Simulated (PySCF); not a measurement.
NICS in rings of unrelated molecules.

NICS is the negative of the GIAO shielding at a point without a nucleus: at the ring centre (0) and 1 Å above and below it (1); zz is the component along the ring normal. Level: GIAO PBE0/pcSseg-1 (PySCF, non-relativistic, gas phase) on the GFN2-xTB geometries, one conformer each. Atom numbers follow the mapped SMILES.

Question: Order these rings by mean NICS(1)zz, lowest (most negative) first (ppm).
A. ring Si2–N3–Si4–N6–Si7 in `[CH3:1][Si@@H:2]1[NH:3][Si@H:4]([OH:5])[NH:6][SiH2:7]1`
B. ring C4–C5–C6–O7–C8 in `[CH3:1][CH2:2][O:3][C@H:4]1[CH:5]=[CH:6][O:7][C:8]1=[O:9]`
C. ring C5–C6–C7–C8–O9 in `[O:1]=[P@:2]([O-:3])([OH:4])[c:5]1[cH:6][cH:7][cH:8][o:9]1` (charge -1)
D. ring C4–C5–C6–C7–C8–C9 in `[CH3:1][S@:2](=[O:3])[c:4]1[cH:5][cH:6][cH:7][cH:8][c:9]1[CH2:10][F:11]`
E. ring C4–S5–C6–C8–N9 in `[CH2:1]=[CH:2][CH2:3][c:4]1[s:5][c:6]([Cl:7])[cH:8][n+:9]1[CH3:10]` (charge +1)
F. ring C3–C4–C5–C6–C7–C10 in `[F:1][CH2:2][C@H:3]1[CH2:4][CH2:5][CH2:6]/[C:7](=[CH:8]\[Cl:9])[CH2:10]1`
G. ring C3–O4–C5–C6 in `[CH2:1]=[CH:2][C@@H:3]1[O:4][CH2:5][C@@H:6]1[C:7](=[O:8])[OH:9]`

Answer: D (-28.2), C (-26.9), E (-20.9), B (-1.5), A (0.2), F (2.7), G (4.4).

```json
{"SMILES": "C[S@](=O)c1ccccc1CF", "ring": "6-membered carbocycle; formal bonds all aromatic", "NICS(0)": "-9.1", "NICS(1)": "-11.3", "NICS(1)zz": "-28.2", "HOMA": "1.00", "rms pucker (Å)": "0.00", "ring atoms with four or more neighbours": "0"}
{"SMILES": "O=[P@]([O-])(O)c1ccco1", "ring": "5-membered ring with O; formal bonds all aromatic", "NICS(0)": "-12.3", "NICS(1)": "-10.7", "NICS(1)zz": "-26.9", "HOMA": "0.48", "rms pucker (Å)": "0.00", "ring atoms with four or more neighbours": "0"}
{"SMILES": "C=CCc1sc(Cl)c[n+]1C", "ring": "5-membered ring with N and S; formal bonds all aromatic", "NICS(0)": "-12.0", "NICS(1)": "-9.7", "NICS(1)zz": "-20.9", "HOMA": "0.84", "rms pucker (Å)": "0.00", "ring atoms with four or more neighbours": "0"}
{"SMILES": "CCO[C@H]1C=COC1=O", "ring": "5-membered ring with O; formal bonds 1 double, 4 single", "NICS(0)": "-1.1", "NICS(1)": "-2.4", "NICS(1)zz": "-1.5", "HOMA": "–", "rms pucker (Å)": "0.01", "ring atoms with four or more neighbours": "1"}
{"SMILES": "C[Si@@H]1N[Si@H](O)N[SiH2]1", "ring": "5-membered ring with 2 N and 3 Si; formal bonds all single", "NICS(0)": "-5.6", "NICS(1)": "-2.7", "NICS(1)zz": "0.2", "HOMA": "–", "rms pucker (Å)": "0.08", "ring atoms with four or more neighbours": "3"}
{"SMILES": "FC[C@H]1CCC/C(=C\\Cl)C1", "ring": "6-membered carbocycle; formal bonds all single", "NICS(0)": "-2.7", "NICS(1)": "-2.7", "NICS(1)zz": "2.7", "HOMA": "–", "rms pucker (Å)": "0.23", "ring atoms with four or more neighbours": "5"}
{"SMILES": "C=C[C@@H]1OC[C@@H]1C(=O)O", "ring": "4-membered ring with O; formal bonds all single", "NICS(0)": "-0.9", "NICS(1)": "1.1", "NICS(1)zz": "4.4", "HOMA": "–", "rms pucker (Å)": "0.02", "ring atoms with four or more neighbours": "3"}
```

NICS(0) gives another order. The isotropic NICS(1) gives another order. HOMA uses Krygowski's 1993 parameters; it is left out where a ring has a four-coordinate atom, a triple bond, no multiple bond or a kind of bond without parameters. NICS(1) and NICS(1)zz are means over the two faces.

Time and hardware: 7 timed runs behind this (PBE0/pcSseg-1 NMR shielding; inputs of 13 to 22 atoms) took 30 to 93 s of wall time each (median 71 s), on one thread of various Arm Neoverse and Intel Xeon processors (where recorded). Some hosts were shared with other jobs, which can slow a run.
